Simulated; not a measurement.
Values are calculated unless marked as measured or tabulated.
All-electron atom: Fr4+ in [Hg] 6p3 (the NIST ground configuration).

Code: a radial shooting solver on a logarithmic mesh with Libxc functionals. Model: Dirac Kohn-Sham, PBE, spin-unpolarised, spherical densities, finite nucleus; open shells fill j = l - 1/2 first; Fermi nuclear charge, rms radius 5.6951 fm.

Energy parts (eV):
part                       energy
total                  -661642.16
kinetic                 787690.58
electron-nucleus      -1685133.10
Hartree                 247544.54
exchange-correlation    -11744.18

Orbitals (lengths in bohr, moments of r in powers of bohr; r(max) is where P^2 peaks; r(90%) holds 90 % of the orbital's charge):
orbital,occ.,eigenvalue (eV),r(max),<r^2>,<r>,r(90%)
1s1/2,2,-101141.1,0.008954,0.0003058,0.01481,0.0273
2s1/2,2,-18518.36,0.05277,0.004546,0.06149,0.0969
2p1/2,2,-17836.99,0.03816,0.003165,0.05011,0.0843
2p3/2,4,-14928.21,0.04646,0.004337,0.05967,0.0969
3s1/2,2,-4597.279,0.1486,0.02940,0.1599,0.236
3p1/2,2,-4285.386,0.1380,0.02654,0.1506,0.227
3p3/2,4,-3625.377,0.1546,0.03276,0.1679,0.251
3d3/2,4,-3116.895,0.1195,0.02477,0.1453,0.226
3d5/2,6,-2979.337,0.1239,0.02644,0.1505,0.233
4s1/2,2,-1142.214,0.3322,0.1385,0.3501,0.502
4p1/2,2,-1003.695,0.3287,0.1391,0.3495,0.507
4p3/2,4,-836.7231,0.3617,0.1683,0.3849,0.557
4d3/2,4,-612.0521,0.3509,0.1710,0.3850,0.572
4d5/2,6,-580.9768,0.3606,0.1806,0.3959,0.587
4f5/2,6,-287.2984,0.3121,0.1838,0.3943,0.618
4f7/2,8,-279.6758,0.3165,0.1890,0.4000,0.626
5s1/2,2,-260.2182,0.7051,0.6300,0.7505,1.06
5p1/2,2,-209.2671,0.7311,0.6992,0.7887,1.13
5p3/2,4,-173.4348,0.8041,0.8517,0.8707,1.24
5d3/2,4,-99.5993,0.8922,1.162,1.010,1.48
5d5/2,6,-94.5782,0.9179,1.236,1.041,1.53
6s1/2,2,-65.1653,1.553,3.167,1.687,2.39
6p1/2,2,-51.1839,1.711,3.951,1.881,2.68
6p3/2,1,-45.2586,1.891,4.786,2.072,2.95

The highest occupied level is 6p3/2 at -45.259 eV. For comparison, the ionisation energy in NIST's Atomic Spectra Database is 50 eV (theoretical). In exact Kohn-Sham theory the highest level is minus the ionisation energy, but local and semilocal functionals leave it too shallow, through self-interaction and a potential that decays too fast; potentials with the right tail come closer. The density falls to 0.001 e/bohr^3 at r = 3.52 bohr.

Beside tabulated values, note that spin-unpolarised runs miss the spin-polarisation part of the exchange energy of open shells.

Timing: the calculation behind this took 0.16 s of wall time on one thread (processor not recorded).
